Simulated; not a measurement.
Input (B3LYP-D3(BJ)/def2-TZVP):

Input:
```yaml
crystal:
  periodic: [false, false, false]
  atoms:
    - {symbol: C, position_ang: [-2.67209312, -0.62425138, -0.35154875]}
    - {symbol: C, position_ang: [-1.45613813, 0.05459379, 0.27227649]}
    - {symbol: C, position_ang: [-0.18697092, -0.15340598, -0.55158460]}
    - {symbol: C, position_ang: [1.05179778, 0.51320877, 0.05915452]}
    - {symbol: C, position_ang: [2.25579131, 0.37315127, -0.79546095]}
    - {symbol: O, position_ang: [1.25394354, -0.09781658, 1.34215466]}
    - {symbol: H, position_ang: [-2.51958755, -1.70309509, -0.43384093]}
    - {symbol: H, position_ang: [-3.56953010, -0.46101952, 0.24806397]}
    - {symbol: H, position_ang: [-2.86856991, -0.24140437, -1.35629713]}
    - {symbol: H, position_ang: [-1.29158716, -0.32639311, 1.28134334]}
    - {symbol: H, position_ang: [-1.64531925, 1.12856804, 0.37275820]}
    - {symbol: H, position_ang: [-0.32940499, 0.24580255, -1.55999327]}
    - {symbol: H, position_ang: [0.02248249, -1.22205192, -0.65742579]}
    - {symbol: H, position_ang: [0.82505537, 1.58108977, 0.19561170]}
    - {symbol: H, position_ang: [2.51443957, 1.12859476, -1.52456288]}
    - {symbol: H, position_ang: [2.79440729, -0.56579235, -0.80240885]}
    - {symbol: H, position_ang: [2.08174420, 0.23845490, 1.70249391]}
basis:
  gaussian:
    orbitals: def2-TZVP
hamiltonian:
  xc: b3lyp
  dispersion: d3bj
magnetization: {spin_polarized: true, initial_magnetization: 1}
phonons: {temperatures: {t_min: 298.15, t_max: 298.15, t_step: 100}}
```

Output:

```
Functional definition: B3LYP
integrals: 0.19 GiB planned
1535 factors; their error is unknown
0.34 GiB of the device are held for the grids
1.48 GiB of device memory are held for the factors and their scratch space
mean field: 1.74 GiB planned
mean field evaluation 1: about -7398.1487 eV, gradient 5.8e1 eV
mean field evaluation 2: about -7384.9049 eV, gradient 7.9e1 eV
mean field evaluation 4: about -7413.0397 eV, gradient 5.1e0 eV
mean field evaluation 8: about -7413.1412 eV, gradient 7.8e-2 eV
mean field evaluation 16: about -7413.1036 eV, gradient 4.4e-4 eV
mean field -7413.10362839 eV, -272.4265335613 hartree, gradient 3.1e-5 eV, S^2 0.753892; 0 other end points of the search recorded, 0 dependent functions left out
the calculation of the forces begins
reference -7413.10394700 eV, -272.4265452698 hartree; 25, 24 occupied and 227, 228 virtual orbitals, 1535 factors
these checks for a lower state are left out or cut short: stability, starts, cluster_reference, orbital_swaps, neighbouring_geometries, increment
integrals: 0.19 GiB planned
1535 factors; their error is unknown
0.34 GiB of the device are held for the grids
1.48 GiB of device memory are held for the factors and their scratch space
mean field: 1.74 GiB planned
mean field -7413.10342192 eV, -272.4265259736 hartree, gradient 3.2e-6 eV, S^2 0.753892; 0 other end points of the search recorded, 0 dependent functions left out
the calculation of the forces begins
reference -7413.10374059 eV, -272.4265376846 hartree; 25, 24 occupied and 227, 228 virtual orbitals, 1535 factors
these checks for a lower state are left out or cut short: stability, starts, cluster_reference, orbital_swaps, neighbouring_geometries, increment
integrals: 0.19 GiB planned
1535 factors; their error is unknown
0.34 GiB of the device are held for the grids
1.48 GiB of device memory are held for the factors and their scratch space
mean field: 1.74 GiB planned
mean field evaluation 32: about -7413.1035 eV, gradient 3.0e-6 eV
mean field -7413.10352829 eV, -272.4265298825 hartree, gradient 3.2e-6 eV, S^2 0.753892; 0 other end points of the search recorded, 0 dependent functions left out
the calculation of the forces begins
reference -7413.10384683 eV, -272.4265415886 hartree; 25, 24 occupied and 227, 228 virtual orbitals, 1535 factors
these checks for a lower state are left out or cut short: stability, starts, cluster_reference, orbital_swaps, neighbouring_geometries, increment
integrals: 0.19 GiB planned
1535 factors; their error is unknown
0.34 GiB of the device are held for the grids
1.48 GiB of device memory are held for the factors and their scratch space
mean field: 1.74 GiB planned
mean field -7413.10344942 eV, -272.4265269843 hartree, gradient 3.2e-6 eV, S^2 0.753892; 0 other end points of the search recorded, 0 dependent functions left out
the calculation of the forces begins
reference -7413.10376806 eV, -272.4265386942 hartree; 25, 24 occupied and 227, 228 virtual orbitals, 1535 factors
these checks for a lower state are left out or cut short: stability, starts, cluster_reference, orbital_swaps, neighbouring_geometries, increment
integrals: 0.19 GiB planned
1535 factors; their error is unknown
0.34 GiB of the device are held for the grids
1.48 GiB of device memory are held for the factors and their scratch space
mean field: 1.74 GiB planned
mean field -7413.10347971 eV, -272.4265280972 hartree, gradient 3.2e-6 eV, S^2 0.753892; 0 other end points of the search recorded, 0 dependent functions left out
[...]
reference -7413.10387857 eV, -272.4265427550 hartree; 25, 24 occupied and 227, 228 virtual orbitals, 1535 factors
these checks for a lower state are left out or cut short: stability, starts, cluster_reference, orbital_swaps, neighbouring_geometries, increment
integrals: 0.19 GiB planned
1535 factors; their error is unknown
0.34 GiB of the device are held for the grids
1.48 GiB of device memory are held for the factors and their scratch space
mean field: 1.74 GiB planned
mean field -7413.10353585 eV, -272.4265301604 hartree, gradient 3.2e-6 eV, S^2 0.753886; 0 other end points of the search recorded, 0 dependent functions left out
the calculation of the forces begins
reference -7413.10385441 eV, -272.4265418671 hartree; 25, 24 occupied and 227, 228 virtual orbitals, 1535 factors
these checks for a lower state are left out or cut short: stability, starts, cluster_reference, orbital_swaps, neighbouring_geometries, increment
integrals: 0.19 GiB planned
1535 factors; their error is unknown
0.34 GiB of the device are held for the grids
1.48 GiB of device memory are held for the factors and their scratch space
mean field: 1.74 GiB planned
mean field evaluation 672: about -7413.1410 eV, gradient 5.4e-4 eV
mean field -7413.10355357 eV, -272.4265308116 hartree, gradient 3.2e-6 eV, S^2 0.753898; 0 other end points of the search recorded, 0 dependent functions left out
the calculation of the forces begins
reference -7413.10387222 eV, -272.4265425220 hartree; 25, 24 occupied and 227, 228 virtual orbitals, 1535 factors
these checks for a lower state are left out or cut short: stability, starts, cluster_reference, orbital_swaps, neighbouring_geometries, increment
integrals: 0.19 GiB planned
1535 factors; their error is unknown
0.34 GiB of the device are held for the grids
1.48 GiB of device memory are held for the factors and their scratch space
mean field: 1.74 GiB planned
mean field -7413.10360585 eV, -272.4265327327 hartree, gradient 1.6e-6 eV, S^2 0.753894; 0 other end points of the search recorded, 0 dependent functions left out
the calculation of the forces begins
reference -7413.10392443 eV, -272.4265444406 hartree; 25, 24 occupied and 227, 228 virtual orbitals, 1535 factors
these checks for a lower state are left out or cut short: stability, starts, cluster_reference, orbital_swaps, neighbouring_geometries, increment
integrals: 0.19 GiB planned
1535 factors; their error is unknown
0.34 GiB of the device are held for the grids
1.48 GiB of device memory are held for the factors and their scratch space
mean field: 1.74 GiB planned
mean field -7413.10363416 eV, -272.4265337732 hartree, gradient 3.2e-6 eV, S^2 0.753891; 0 other end points of the search recorded, 0 dependent functions left out
the calculation of the forces begins
reference -7413.10395278 eV, -272.4265454824 hartree; 25, 24 occupied and 227, 228 virtual orbitals, 1535 factors
these checks for a lower state are left out or cut short: stability, starts, cluster_reference, orbital_swaps, neighbouring_geometries, increment
integrals: 0.19 GiB planned
1535 factors; their error is unknown
0.34 GiB of the device are held for the grids
1.48 GiB of device memory are held for the factors and their scratch space
mean field: 1.74 GiB planned
mean field -7413.10353616 eV, -272.4265301717 hartree, gradient 3.2e-6 eV, S^2 0.753893; 0 other end points of the search recorded, 0 dependent functions left out
the calculation of the forces begins
reference -7413.10385474 eV, -272.4265418795 hartree; 25, 24 occupied and 227, 228 virtual orbitals, 1535 factors
these checks for a lower state are left out or cut short: stability, starts, cluster_reference, orbital_swaps, neighbouring_geometries, increment
integrals: 0.19 GiB planned
1535 factors; their error is unknown
0.34 GiB of the device are held for the grids
1.48 GiB of device memory are held for the factors and their scratch space
mean field: 1.74 GiB planned
mean field evaluation 704: about -7413.1035 eV, gradient 3.0e-6 eV
mean field -7413.10348869 eV, -272.4265284272 hartree, gradient 3.2e-6 eV, S^2 0.753892; 0 other end points of the search recorded, 0 dependent functions left out
the calculation of the forces begins
reference -7413.10380731 eV, -272.4265401364 hartree; 25, 24 occupied and 227, 228 virtual orbitals, 1535 factors
these checks for a lower state are left out or cut short: stability, starts, cluster_reference, orbital_swaps, neighbouring_geometries, increment
integrals: 0.19 GiB planned
1535 factors; their error is unknown
0.34 GiB of the device are held for the grids
1.48 GiB of device memory are held for the factors and their scratch space
mean field: 1.74 GiB planned
mean field -7413.10360575 eV, -272.4265327291 hartree, gradient 3.2e-6 eV, S^2 0.753892; 0 other end points of the search recorded, 0 dependent functions left out
the calculation of the forces begins
reference -7413.10392434 eV, -272.4265444372 hartree; 25, 24 occupied and 227, 228 virtual orbitals, 1535 factors
these checks for a lower state are left out or cut short: stability, starts, cluster_reference, orbital_swaps, neighbouring_geometries, increment
integrals: 0.19 GiB planned
1535 factors; their error is unknown
0.34 GiB of the device are held for the grids
1.48 GiB of device memory are held for the factors and their scratch space
mean field: 1.74 GiB planned
mean field -7413.10360336 eV, -272.4265326416 hartree, gradient 3.2e-6 eV, S^2 0.753892; 0 other end points of the search recorded, 0 dependent functions left out
the calculation of the forces begins
reference -7413.10392198 eV, -272.4265443506 hartree; 25, 24 occupied and 227, 228 virtual orbitals, 1535 factors
these checks for a lower state are left out or cut short: stability, starts, cluster_reference, orbital_swaps, neighbouring_geometries, increment
integrals: 0.19 GiB planned
1535 factors; their error is unknown
0.34 GiB of the device are held for the grids
1.48 GiB of device memory are held for the factors and their scratch space
mean field: 1.74 GiB planned
mean field -7413.10362568 eV, -272.4265334618 hartree, gradient 3.2e-6 eV, S^2 0.753892; 0 other end points of the search recorded, 0 dependent functions left out
the calculation of the forces begins
reference -7413.10394431 eV, -272.4265451712 hartree; 25, 24 occupied and 227, 228 virtual orbitals, 1535 factors
these checks for a lower state are left out or cut short: stability, starts, cluster_reference, orbital_swaps, neighbouring_geometries, increment
integrals: 0.19 GiB planned
1535 factors; their error is unknown
0.34 GiB of the device are held for the grids
1.48 GiB of device memory are held for the factors and their scratch space
mean field: 1.74 GiB planned
mean field -7413.10356192 eV, -272.4265311184 hartree, gradient 3.2e-6 eV, S^2 0.753892; 0 other end points of the search recorded, 0 dependent functions left out
the calculation of the forces begins
reference -7413.10388050 eV, -272.4265428261 hartree; 25, 24 occupied and 227, 228 virtual orbitals, 1535 factors
Total energy: -7413.67021291 eV, -272.4473551584 hartree
Atom 0 at    -2.672093    -0.624251    -0.351549 Å, force     0.000471    -0.000945    -0.000159 eV/Å
Atom 1 at    -1.456138     0.054594     0.272276 Å, force     0.000002     0.000360     0.000697 eV/Å
Atom 2 at    -0.186971    -0.153406    -0.551585 Å, force     0.000616    -0.000485    -0.000292 eV/Å
Atom 3 at     1.051798     0.513209     0.059155 Å, force     0.000337     0.000342    -0.000540 eV/Å
Atom 4 at     2.255791     0.373151    -0.795461 Å, force    -0.000332     0.000113    -0.000746 eV/Å
Atom 5 at     1.253944    -0.097817     1.342155 Å, force    -0.001307    -0.000134     0.000959 eV/Å
Atom 6 at    -2.519588    -1.703095    -0.433841 Å, force    -0.000193     0.000092    -0.000123 eV/Å
Atom 7 at    -3.569530    -0.461020     0.248064 Å, force     0.000182     0.000154     0.000099 eV/Å
Atom 8 at    -2.868570    -0.241404    -1.356297 Å, force    -0.000034     0.000214    -0.000080 eV/Å
Atom 9 at    -1.291587    -0.326393     1.281343 Å, force    -0.000556    -0.000043     0.000365 eV/Å
Atom 10 at    -1.645319     1.128568     0.372758 Å, force     0.000377    -0.000024    -0.000135 eV/Å
Atom 11 at    -0.329405     0.245803    -1.559993 Å, force     0.000416     0.000196    -0.000224 eV/Å
Atom 12 at     0.022482    -1.222052    -0.657426 Å, force    -0.000419     0.000236     0.000217 eV/Å
Atom 13 at     0.825055     1.581090     0.195612 Å, force    -0.000101     0.000001     0.000245 eV/Å
Atom 14 at     2.514440     1.128595    -1.524563 Å, force    -0.000110    -0.000264     0.000463 eV/Å
Atom 15 at     2.794407    -0.565792    -0.802409 Å, force     0.000134     0.000167    -0.000101 eV/Å
Atom 16 at     2.081744     0.238455     1.702494 Å, force     0.000515     0.000021    -0.000645 eV/Å
Dipole moment:     0.143521     0.190878    -0.128613 e Å
Vibrations: 84.50 113.67 171.34 179.22 246.27 317.37 327.88 361.73 479.94 488.26 578.06 750.49 841.89 873.70 909.41 994.90 1027.46 1051.52 1076.88 1134.80 1155.31 1244.25 1293.33 1297.40 1331.99 1365.50 1374.58 1393.79 1414.79 1452.36 1474.97 1495.40 1499.60 1510.69 2953.12 3015.53 3022.71 3026.87 3056.81 3070.05 3089.03 3093.45 3140.95 3248.25 3796.20 cm⁻¹, zero-point energy 4.080703 eV
```
